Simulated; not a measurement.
Reactions of `CBOC`.

Calculated with an electronic-structure code (gas phase, PBE0-D4/def2-TZVP geometries, no zero-point term in ΔE). CBS: MP2 limit from def2 TZ/QZ plus the TZ coupled-cluster correction, frozen cores. This one scheme is used for every species. Functionals use def2-TZVPP. Triplets are unrestricted, without spin–orbit coupling. For Ge, Se outer-core shells are correlated without core-valence functions, which leaves a few kJ/mol of doubt a bond. Scalar relativity is left out up to krypton. Each species was taken in one conformer, which may not be the lowest.

| reaction | CCSD(T)/CBS(def2) (eV) |
| --- | --- |
| `CBOC` + `O[SiH2][SiH2]O` → `C[SiH](O)[SiH2]O` + `BOC` | 0.02 |
| `CBOC` + `FCS` → `CBSCF` + CH₃OH | ? |
| `CBOC` + `CNC` → `CBN(C)C` + CH₃OH | 0.00 |
| `CBOC` + H₂ → `BOC` + CH₄ | ? |
| `CBOC` + `C[NH][AlH][F]` → `C[N](C)[AlH][F]` + `BOC` | 0.82 |
| `CBOC` → `BOC` + `[CH2]` (triplet) | 5.04 |
| `CBOC` + `[OH][GeH3]` → `C[O][GeH3]` + `CBO` | 0.04 |
| `CBOC` + `NC[SeH]` → `C[Se]CN` + `CBO` | ? |
| `CBOC` + `OC=[Se]` → `CBOC=[Se]` + CH₃OH | 0.26 |
| `CBOC` + `C=C=CF` → `C=C=C(F)BC` + CH₃OH | 1.12 |

**Question.** Fill in the missing values. (Estimate.)

**Answer.** Computed: `CBOC` + `FCS` → `CBSCF` + CH₃OH: +0.56 eV; `CBOC` + H₂ → `BOC` + CH₄: -0.17 eV; `CBOC` + `NC[SeH]` → `C[Se]CN` + `CBO`: -0.67 eV.

Largest T1 diagnostic: 0.017, for `CBOC=[Se]`.

Wall-clock times of runs on species here (2 to 15 atoms): PBE0-D4/def2-TZVPP single point (23 runs), 0.05 to 5.5 s each on 2 to 4 threads; PBE0-D4/def2-TZVP vibrational analysis (18 runs), 0.15 s to 3 min each on 2 to 4 threads, plus one NVIDIA H100 GPU for one of the runs. They ran on various AMD EPYC, Arm Neoverse and Intel Xeon processors (where recorded). Some hosts and some GPUs were shared with other jobs. The program was a development build.
